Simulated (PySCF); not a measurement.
A series of related compounds: SMILES [O+]#[C-]->[Co]([Br])(<-[C-]#[O+])(<-[C-]#[O+])<-[C-]#[O+], C4BrCoO4; CoMe(CO)4 ([CH3][Co](<-[C-]#[O+])(<-[C-]#[O+])(<-[C-]#[O+])<-[C-]#[O+], C5H3CoO4); SMILES N#[C][Co](<-[C-]#[O+])(<-[C-]#[O+])(<-[C-]#[O+])<-[C-]#[O+], C5CoNO4; `O=[CH][Co](<-[C-]#[O+])(<-[C-]#[O+])(<-[C-]#[O+])<-[C-]#[O+]`, C5HCoO5; CoF(CO)4 ([O+]#[C-]->[Co]([F])(<-[C-]#[O+])(<-[C-]#[O+])<-[C-]#[O+], C4CoFO4); Co(SiH3)(CO)4 (SMILES [O+]#[C-]->[Co]([SiH3])(<-[C-]#[O+])(<-[C-]#[O+])<-[C-]#[O+]); CoH(CO)4 (SMILES [H][Co](<-[C-]#[O+])(<-[C-]#[O+])(<-[C-]#[O+])<-[C-]#[O+]).

Method: PBE0-D3(BJ)/def2-SVP structure, σ from GIAO-B3LYP/pcSseg-1 (pcSseg-2 on Co), in PySCF (single conformer, gas phase, no relativistic terms, one averaged value for each set of equivalent atoms).

Referencing at the same level of theory: [Co(CN)6]3- for 59Co.

Question: How does the 59Co shift change along the series?

Answer: 
| compound | change | δ (ppm) | HOMO–LUMO gap (eV) |
| --- | --- | --- | --- |
| CoBr(CO)4 | ligand: H to Br | -2132 | 4.25 |
| CoMe(CO)4 | ligand: H to Me | -3484 | 5.98 |
| Co(CN)(CO)4 | ligand: H to CN | -3053 | 5.79 |
| Co(CHO)(CO)4 | ligand: H to CHO | -2846 | 4.98 |
| CoF(CO)4 | ligand: H to F | -585 | 5.05 |
| Co(SiH3)(CO)4 | ligand: H to SiH3 | -4073 | 5.95 |
| CoH(CO)4 | base | -3997 | 6.07 |

Relativistic effects, spin–orbit coupling among them, are left out; they matter for Br and for the light atoms bonded to it. The averaged C atoms aren't alike in the static structure (σ from -62 to -33 ppm); the average presumes fast exchange among these sites.

Cost: 7 timed runs behind this (B3LYP/pcSseg-1 Co:pcSseg-2 NMR shielding; inputs of 10 to 13 atoms) took 52 s to 2.8 min of wall time each (median 69 s), on one thread of various AMD EPYC, Arm Neoverse and Intel Xeon processors. The hosts were shared with other jobs, which can slow a run.
